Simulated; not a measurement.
Se V, 30 electrons, occupied as [Ar] 3d10 4s2.

All-electron calculation, Dirac Kohn-Sham, PBE, spin-unpolarised, spherical densities, point nucleus. Program: a radial shooting solver on a logarithmic mesh with Libxc functionals.

Energy parts (eV):
| part | energy |
|---|---|
| total | -66022.422 |
| kinetic | 67610.277 |
| electron-nucleus | -157871.411 |
| Hartree | 26592.580 |
| exchange-correlation | -2353.868 |

Orbitals (lengths in bohr, moments of r in powers of bohr; r(90%) holds 90 % of the orbital's charge):
| orbital | occ. | eigenvalue (eV) | r(90%) | <1/r> | <r> |
|---|---|---|---|---|---|
| 1s1/2 | 2 | -12553.84 | 0.0788 | 34.56 | 0.04408 |
| 2s1/2 | 2 | -1658.408 | 0.303 | 7.686 | 0.1957 |
| 2p1/2 | 2 | -1493.185 | 0.276 | 7.651 | 0.1685 |
| 2p3/2 | 4 | -1451.408 | 0.281 | 7.415 | 0.1723 |
| 3s1/2 | 2 | -264.8283 | 0.855 | 2.501 | 0.5733 |
| 3p1/2 | 2 | -208.2729 | 0.890 | 2.381 | 0.5814 |
| 3p3/2 | 4 | -202.3843 | 0.905 | 2.325 | 0.5918 |
| 3d3/2 | 4 | -104.8215 | 1.03 | 2.053 | 0.6212 |
| 3d5/2 | 6 | -103.9164 | 1.03 | 2.038 | 0.6252 |
| 4s1/2 | 2 | -61.7144 | 2.31 | 0.8375 | 1.590 |

The highest occupied level is 4s1/2 at -61.714 eV. The density falls to 0.001 e/bohr^3 at r = 2.93 bohr.

Cost: the calculation behind this took 0.08 s of wall time on one thread (processor not recorded).
